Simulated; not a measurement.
CH6AlClOSi, relaxed with RKS PBE-D4/def2-SVP from a rough embedded geometry. The force threshold is 0.03 eV/Å; the program also tests the step.

The species carries charge 0 and has multiplicity 1. The bonds changed during the relaxation, so this is another structure than the one it started from.

Start:

```xyz
11

O     2.135   -0.278    0.005
C     1.330    0.017   -1.056
Cl    0.962   -1.467   -1.932
Al   -0.421    0.761   -0.375
Si   -1.686   -0.421    1.153
H     2.598    0.563    0.289
H     1.781    0.707   -1.775
H    -0.843    2.233   -0.828
H    -1.800    0.279    2.465
H    -3.022   -0.658    0.615
H    -1.033   -1.735    1.440
```

```json
{"step": "1", "energy (eV)": "-30150.2442", "largest force (eV/Å)": "2.449", "largest move (Å)": "0.000"}
{"step": "2", "energy (eV)": "-30150.5379", "largest force (eV/Å)": "1.670", "largest move (Å)": "0.194"}
{"step": "3", "energy (eV)": "-30150.6324", "largest force (eV/Å)": "1.146", "largest move (Å)": "0.178"}
{"step": "4", "energy (eV)": "-30150.7411", "largest force (eV/Å)": "0.862", "largest move (Å)": "0.200"}
{"step": "5", "energy (eV)": "-30150.9058", "largest force (eV/Å)": "1.107", "largest move (Å)": "0.195"}
{"step": "6", "energy (eV)": "-30151.1097", "largest force (eV/Å)": "1.269", "largest move (Å)": "0.192"}
{"step": "7", "energy (eV)": "-30151.3060", "largest force (eV/Å)": "1.318", "largest move (Å)": "0.156"}
{"step": "8", "energy (eV)": "-30151.3479", "largest force (eV/Å)": "1.328", "largest move (Å)": "0.195"}
{"step": "9", "energy (eV)": "-30151.4013", "largest force (eV/Å)": "0.920", "largest move (Å)": "0.111"}
{"step": "10", "energy (eV)": "-30151.4313", "largest force (eV/Å)": "0.615", "largest move (Å)": "0.148"}
{"step": "11", "energy (eV)": "-30151.4478", "largest force (eV/Å)": "0.375", "largest move (Å)": "0.053"}
{"step": "12", "energy (eV)": "-30151.4527", "largest force (eV/Å)": "0.135", "largest move (Å)": "0.072"}
{"step": "13", "energy (eV)": "-30151.4552", "largest force (eV/Å)": "0.047", "largest move (Å)": "0.046"}
{"step": "14", "energy (eV)": "-30151.4558", "largest force (eV/Å)": "0.015", "largest move (Å)": "0.013"}
```

End:

```xyz
11

O     2.109   -0.153    0.296
C     1.464    0.550   -0.607
Cl    0.340   -0.849   -2.197
Al   -0.561    0.639   -0.701
Si   -1.660   -0.499    1.172
H     3.043   -0.331    0.042
H     2.109    0.966   -1.415
H    -1.103    1.957   -1.430
H    -1.763    0.392    2.390
H    -3.068   -0.935    0.843
H    -0.909   -1.736    1.607
```

Run time 68 s (4 threads of a server CPU on a shared host); peak host memory 0.19 GiB.
